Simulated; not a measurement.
Reactions of `[GaH2][I]`.

Isolated molecules relaxed with PBE0-D4/def2-TZVP; ΔE leaves out vibrations. CCSD(T)/CBS adds triple-zeta CCSD(T) − MP2 to the extrapolated MP2 energy (def2 sets, frozen cores). This one scheme is used for every species. Elements past krypton have def2 core potentials. For Br, Ga, Ge, I, In outer-core shells are correlated without core-valence functions, which leaves a few kJ/mol of doubt a bond. Scalar relativity is left out up to krypton. Each species was taken in one conformer, which may not be the lowest.

(1) Order these by ΔE at CCSD(T)/CBS, lowest first. (Best estimate.)
A. `[GaH2][I]` + `OB([SiH3])CI` → `[I][GaH][I]` + `CB(O)[SiH3]`
B. `[GaH2][I]` + `[CH3][In]([OH])[Br]` → `[CH3][In]([OH])[GaH2]` + `BrI`
C. `[GaH2][I]` + `FCBCl` → `FC[B](Cl)[GaH2]` + HI
D. `[GaH2][I]` + `C=[C](F)[InH2]` → `C=[C]([GaH2])[InH2]` + `FI`
E. `[GaH2][I]` + `F[SiH2]N[SiH3]` → `F[SiH2][N]([SiH3])[GaH2]` + HI
F. `[GaH2][I]` + `[OH][AlH2]` → `[AlH2][O][GaH2]` + HI
G. `[GaH2][I]` + H₂ → `[GaH3]` + HI
H. `[GaH2][I]` + `BS[CH](F)[GeH3]` → `[F][GaH][I]` + `BS[CH2][GeH3]`

Largest T1 diagnostic: 0.015, for `[CH3][In]([OH])[GaH2]`.

## Answers

(1) H (-46.5 kcal/mol), A (-40.7 kcal/mol), F (+14.7 kcal/mol), E (+18.2 kcal/mol), G (+31.0 kcal/mol), C (+35.1 kcal/mol), D (+53.3 kcal/mol), B (+64.3 kcal/mol).

Wall-clock times of runs on species here: PBE0-D4/def2-TZVP vibrational analysis (18 runs), 0.15 s to 6.4 min each. They ran on 2 to 4 threads of various AMD EPYC, Arm Neoverse and Intel Xeon processors (where recorded), plus one NVIDIA H100 GPU for 3 of the runs. Some shared hosts and GPUs; development build.
